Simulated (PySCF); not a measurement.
**Simulated absorption spectrum**

Compound: C2H6O4Si.
Atom-mapped SMILES: `[CH3:1][O:2][C:3](=[O:4])[SiH:5]([OH:6])[OH:7]` (hydrogens: H8, H9, H10 on C1; H11 on Si5; H12 on O6; H13 on O7)

Computed with TDDFT PBE0/def2-SVPD, vertical, gas phase, core orbitals frozen in the response (PySCF 2.14.0, density-fitted response routines). The structure is a single GFN2-xTB conformer in the gas phase; no vibrational or solvent corrections. Torsions of this conformer, `[CH3:1][O:2][C:3](=[O:4])[SiH:5]([OH:6])[OH:7]`: C1–O2–C3–O4 1°, O2–C3–Si5–O6 158°, H–O6–Si5–C3 37°, H–O7–Si5–C3 164°.

Broadening: Gaussians 0.5 eV wide at half height, area fixed by f = 4.319×10⁻⁹ ∫ε dν̃. The width is an assumption, not a result. The curve ends short of the highest state used, and states not computed would add to its high-energy end.

λ (nm), ε (L mol⁻¹ cm⁻¹) and a bar:
```
    175.2       2564 ##############################
    177.9       2201 ##########################
    180.5       1667 ####################
    183.2       1065 ############
    185.9        574 #######
    188.6        263 ###
    191.3        103 #
    194.0         35 
    196.6         11 
    199.3          3 
    202.0          1 
    204.7          0 
    207.4          0 
    210.1          0 
    212.7          0 
    215.4          1 
    218.1          2 
    220.8          6 
    223.5         13 
    226.2         27 
    228.8         49 #
    231.5         83 #
    234.2        126 #
    236.9        176 ##
    239.6        224 ###
    242.3        265 ###
    244.9        289 ###
    247.6        295 ###
    250.3        283 ###
    253.0        254 ###
    255.7        216 ###
    258.4        174 ##
    261.0        134 ##
    263.7         98 #
    266.4         69 #
    269.1         46 #
    271.8         30 
    274.5         18 
    277.1         11 
    279.8          7 
    282.5          4 
    285.2          2 
    287.9          1 
    290.6          1
```

Question: Locate the maxima and give the states behind the curve.

Answer: 247 nm (5.02 eV), ε about 300, made up of S1 (100%) (ε in L mol⁻¹ cm⁻¹; maxima over ε = 5, shares over 10%). At its high-energy end, 7.08 eV, the curve is still rising (ε about 2600, from S2, S3, S4 and S5). The states used: S1 5.02 eV (f 0.0055); S2 6.95 eV (f 0.012); S3 7.02 eV (f 0.019); S4 7.20 eV (f 0.013); S5 7.42 eV (f 0.029); S6 7.68 eV (f 0.011).

Question: On this curve, what absorbance would a 10⁻⁴ mol/L sample give at 266 nm over a 1 cm path?

Answer: 266 nm is 4.661 eV, where ε is about 73 L mol⁻¹ cm⁻¹, so A = ε c l ≈ 0.0073 (Beer–Lambert, with the gas-phase spectrum and the assumed width).

Question: Coming from long wavelengths, where does ε first pass 100 L mol⁻¹ cm⁻¹?

Answer: At about 263 nm (4.71 eV), 0.31 eV below S1.

Question: What would ε be at 5.02 eV, the highest of these maxima, with half the width (0.25 eV)?

Answer: About 591 L mol⁻¹ cm⁻¹ against 296, a factor of about 2.00; a lone state at its own centre would give exactly 2.

Time: 32 s wall (with the writing of density and orbital grids); peak memory 0.83 GiB. Hardware: one thread of an Arm Neoverse V2, shared host.
